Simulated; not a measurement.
Gas-phase electronic energies from the program, PBE0-D4/def2-TZVP geometries. CCSD(T)/CBS is the MP2 limit (def2-TZVPP, def2-QZVPP) plus CCSD(T) − MP2 in def2-TZVPP, frozen cores. This one scheme is used for every species. DFT in def2-TZVPP. def2 core potentials past Kr. For Sn outer-core shells are correlated without core-valence functions, which leaves a few kJ/mol of doubt a bond. Each species was taken in one conformer, which may not be the lowest.

`N#[C][Sn]([F])([F])[F]` + `N=C=O` → `O=C=[N][Sn]([F])([F])[F]` + `C#N`  (ligand exchange at the Sn–C bond)

Question: Is it downhill or uphill in electronic energy at CCSD(T)/CBS, and by how much? (Estimate.)

Answer: Computed: Downhill: ΔE = -9.3 kcal/mol.

Question: What do these levels give: revPBE-D4, BLYP-D4, r2SCANh-D4, LC-ωPBE, RPA@PBE/def2-TZVPP, HF/CBS(def2)? (An estimate is asked.)

Answer: Computed: revPBE-D4 -7.4, BLYP-D4 -7.9, r2SCANh-D4 -8.7, LC-ωPBE -8.6, RPA@PBE/def2-TZVPP -7.8, HF/CBS(def2) -11.8 kcal/mol.

Largest T1 diagnostic among the species: 0.018.

From PBE to PBE0 (25 % exact exchange), in def2-TZVPP and without D4, ΔE moves by −1.2 kcal/mol. Leaving LDA and LC-ωPBE aside and taking each functional with its dispersion term where it has one, the values, not all of them listed here, spread over 3.1 kcal/mol, from BHLYP-D4 to PBE-D4.

Wall times of runs on species here (3 to 7 atoms): BLYP-D4/def2-TZVPP single point (4 runs), 0.3 to 1.9 s each; CCSD(T)/def2-TZVPP single point (4 runs), 0.6 s to 5.9 min each. They ran on 2 to 4 threads of Arm Neoverse V1 or Arm Neoverse V2 (where recorded). Some hosts were shared with other jobs. The program was a development build.
